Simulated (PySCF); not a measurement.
Species: C5H10F2OSi.
Structure used (PBE0-D3(BJ)/def2-SVP), in Å, numbered top down from 1:
```xyz
19
C5H10F2OSi angstrom
C      2.293   -0.689    0.728
C      1.027   -0.327   -0.017
C      0.644    1.146    0.139
Si    -1.053    1.506   -0.610
C     -2.024   -0.018   -0.002
F     -3.238   -0.191   -0.632
C     -1.177   -1.269   -0.187
F     -0.963   -1.452   -1.534
O      0.015   -1.206    0.492
H      2.166   -0.509    1.807
H      2.533   -1.752    0.581
H      3.137   -0.082    0.369
H      1.163   -0.552   -1.089
H      0.621    1.404    1.212
H      1.418    1.779   -0.324
H     -1.015    1.558   -2.099
H     -1.655    2.765   -0.081
H     -2.200    0.083    1.085
H     -1.714   -2.160    0.182
```

Level: PBE0/pcSseg-1 in PySCF, non-relativistic, on one gas-phase PBE0-D3(BJ)/def2-SVP geometry that isn't relaxed in the solvent. The solvent is an IEF-PCM continuum (van der Waals radii × 1.2). Only the electrostatic response of the medium enters.

```json
{"run": "gas", "E − E(gas) (kcal/mol)": "0.00", "HOMO (eV)": "-7.86", "HOMO–LUMO gap (eV)": "8.43", "dipole (D)": "2.80"}
{"run": "P", "E − E(gas) (kcal/mol)": "-4.15", "HOMO (eV)": "-7.78", "HOMO–LUMO gap (eV)": "8.52", "dipole (D)": "3.42"}
{"run": "Q", "E − E(gas) (kcal/mol)": "-4.97", "HOMO (eV)": "-7.78", "HOMO–LUMO gap (eV)": "8.53", "dipole (D)": "3.55"}
```

Task: The runs were made in methanol and tetrahydrofuran. Which run belongs to which solvent?

Result: P = tetrahydrofuran, Q = methanol. The dielectric constants are 7.426 (tetrahydrofuran), 32.61 (methanol), and the energy falls further as ε rises. In this model the ground state sees the solvent through ε alone.

Task: How constant is the ratio of the lowering to (ε − 1)/(2ε + 1)?

Result: 
```csv
solvent,(ε − 1)/(2ε + 1),E − E(gas) (kcal/mol),ratio (kcal/mol),polarisation term (kcal/mol)
tetrahydrofuran,0.405,-4.15,-10.2,-4.62
methanol,0.477,-4.97,-10.4,-5.68
```

The ratio changes by +1.8 % in size from tetrahydrofuran to methanol. The polarisation term is half the interaction of the solute with the induced surface charges.

Hardware: an Arm Neoverse V1 with one thread, shared host. Cost: 40 s wall, 1.2 GiB resident at most. This is the whole shielding run at PBE0/pcSseg-1 in methanol, SCF included.
